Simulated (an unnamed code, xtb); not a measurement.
**C2H8BClO: 6 structures ranked**

6 gas-phase structures of C2H8BClO, from a drawn sample of its isomers (lower ones may exist). Each was relaxed with GFN2-xTB; where two conformers were screened, the lower at r2SCAN-D4/def2-SVP is listed:

A. `CC[B@H-]([OH2+])Cl`, a singlet
B. `C[C@H](Cl)[BH2-][OH2+]`, a singlet
C. `C[B-](C)([OH2+])Cl`, a singlet
D. `C[O+](C)[BH2-]Cl`, a singlet
E. `CC[OH+][BH2-]Cl`, a singlet
F. `C[OH+][B@H-](C)Cl`, a singlet

**Question.** Which do you expect lowest at r2SCAN-D4/def2-SVP, and how would the others follow?

**Answer.** Calculated order at r2SCAN-D4/def2-SVP: C (0.0), A (12.6), F (19.0), E (25.7), D (36.5), B (41.7) kcal/mol.

Energies above the lowest of each column, in kcal/mol; the last columns are at PBE0-D4/def2-SVP geometries and were run for some of them only (a dash: not run or not comparable):

```json
{"structure": "C", "GFN2-xTB": "9.1", "HF/STO-3G": "0.0", "r2SCAN-D4/def2-SVP": "0.0", "PBE0-D4/def2-SVP": "0.0", "CCSD(T)/def2-SVP + ΔMP2/def2-TZVPP": "0.0"}
{"structure": "A", "GFN2-xTB": "6.1", "HF/STO-3G": "9.1", "r2SCAN-D4/def2-SVP": "12.6", "PBE0-D4/def2-SVP": "11.1", "CCSD(T)/def2-SVP + ΔMP2/def2-TZVPP": "11.5"}
{"structure": "F", "GFN2-xTB": "8.3", "HF/STO-3G": "4.7", "r2SCAN-D4/def2-SVP": "19.0", "PBE0-D4/def2-SVP": "18.5", "CCSD(T)/def2-SVP + ΔMP2/def2-TZVPP": "18.3"}
{"structure": "E", "GFN2-xTB": "0.0", "HF/STO-3G": "7.3", "r2SCAN-D4/def2-SVP": "25.7", "PBE0-D4/def2-SVP": "–", "CCSD(T)/def2-SVP + ΔMP2/def2-TZVPP": "–"}
{"structure": "D", "GFN2-xTB": "4.6", "HF/STO-3G": "10.6", "r2SCAN-D4/def2-SVP": "36.5", "PBE0-D4/def2-SVP": "–", "CCSD(T)/def2-SVP + ΔMP2/def2-TZVPP": "–"}
{"structure": "B", "GFN2-xTB": "23.1", "HF/STO-3G": "37.6", "r2SCAN-D4/def2-SVP": "41.7", "PBE0-D4/def2-SVP": "–", "CCSD(T)/def2-SVP + ΔMP2/def2-TZVPP": "–"}
```

CCSD(T)/def2-SVP + ΔMP2/def2-TZVPP puts C lowest of those it was run on; GFN2-xTB picks E. Flexible structures stand in one conformer each, not always the lowest. Frequencies (GFN2-xTB) were run for A, C, F alone. ΔMP2 is the change of the MP2 energy from the smaller to the larger basis.

Over these structures GFN2-xTB departs from r2SCAN-D4/def2-SVP by 11.4 kcal/mol on average once a common shift is removed. The r2SCAN-D4/def2-SVP energy: about 2.3 s on a shared host (unnamed code).

Hardware used for the timed runs behind this: 2 threads of Arm Neoverse V1. The machines were shared, and the unnamed code was a development build.
